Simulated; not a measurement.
Values are calculated unless marked as measured or tabulated.
Species: Bh LXXVIII. Configuration: [Ar] 3d10 4s2 (the NIST ground configuration).

Level of theory: Dirac Kohn-Sham, LDA (Slater exchange, Perdew-Wang correlation), spin-unpolarised, spherical densities, finite nucleus; Fermi nuclear charge, rms radius 5.97 fm (estimated from 0.836 A^(1/3) + 0.57 fm) (a radial shooting solver on a logarithmic mesh with Libxc functionals).

Energy parts (eV):
total: -975058.41
kinetic: 1374428.58
electron-nucleus: -2470487.64
Hartree: 131769.81
exchange-correlation: -10769.16

Orbitals (lengths in bohr, moments of r in powers of bohr; r(max) is where P^2 peaks; r(90%) holds 90 % of the orbital's charge):
[
 {"orbital": "1s1/2", "occ.": "2", "eigenvalue (eV)": "-174771.5", "<r^2>": "0.0001654", "r(max)": "0.005951", "r(90%)": "0.0202", "small-component weight": "1.83e-01"},
 {"orbital": "2s1/2", "occ.": "2", "eigenvalue (eV)": "-39133.15", "<r^2>": "0.002358", "r(max)": "0.03777", "r(90%)": "0.0705", "small-component weight": "4.48e-02"},
 {"orbital": "2p1/2", "occ.": "2", "eigenvalue (eV)": "-38237.81", "<r^2>": "0.001547", "r(max)": "0.02535", "r(90%)": "0.0598", "small-component weight": "4.53e-02"},
 {"orbital": "2p3/2", "occ.": "4", "eigenvalue (eV)": "-29809.49", "<r^2>": "0.002683", "r(max)": "0.03644", "r(90%)": "0.0764", "small-component weight": "3.54e-02"},
 {"orbital": "3s1/2", "occ.": "2", "eigenvalue (eV)": "-14104.79", "<r^2>": "0.01497", "r(max)": "0.1071", "r(90%)": "0.169", "small-component weight": "1.62e-02"},
 {"orbital": "3p1/2", "occ.": "2", "eigenvalue (eV)": "-13692.74", "<r^2>": "0.01311", "r(max)": "0.09769", "r(90%)": "0.161", "small-component weight": "1.62e-02"},
 {"orbital": "3p3/2", "occ.": "4", "eigenvalue (eV)": "-11587.07", "<r^2>": "0.01849", "r(max)": "0.1186", "r(90%)": "0.189", "small-component weight": "1.35e-02"},
 {"orbital": "3d3/2", "occ.": "4", "eigenvalue (eV)": "-10967.48", "<r^2>": "0.01347", "r(max)": "0.08959", "r(90%)": "0.166", "small-component weight": "1.33e-02"},
 {"orbital": "3d5/2", "occ.": "6", "eigenvalue (eV)": "-10578.01", "<r^2>": "0.01483", "r(max)": "0.09480", "r(90%)": "0.173", "small-component weight": "1.26e-02"},
 {"orbital": "4s1/2", "occ.": "2", "eigenvalue (eV)": "-7021.628", "<r^2>": "0.05741", "r(max)": "0.2250", "r(90%)": "0.320", "small-component weight": "7.66e-03"}
]

The highest occupied level is 4s1/2 at -7021.6 eV. The density falls to 0.001 e/bohr^3 at r = 0.58 bohr. Summed over all electrons, <r^2> = 0.4067 bohr^2, which gives a Langevin (diamagnetic) susceptibility term of -0.322 x 10^-6 cm^3/mol. The electron density at the nucleus is 2.231e+07 e/bohr^3. For comparison, the ionisation energy in NIST's Atomic Spectra Database is 7040 eV (theoretical). In exact Kohn-Sham theory the highest level is minus the ionisation energy, but local and semilocal functionals leave it too shallow, through self-interaction and a potential that decays too fast; potentials with the right tail come closer.

Run time: the calculation behind this took 2.7 s of wall time on one thread of Arm Neoverse V2. The host was shared, so the time is rough.
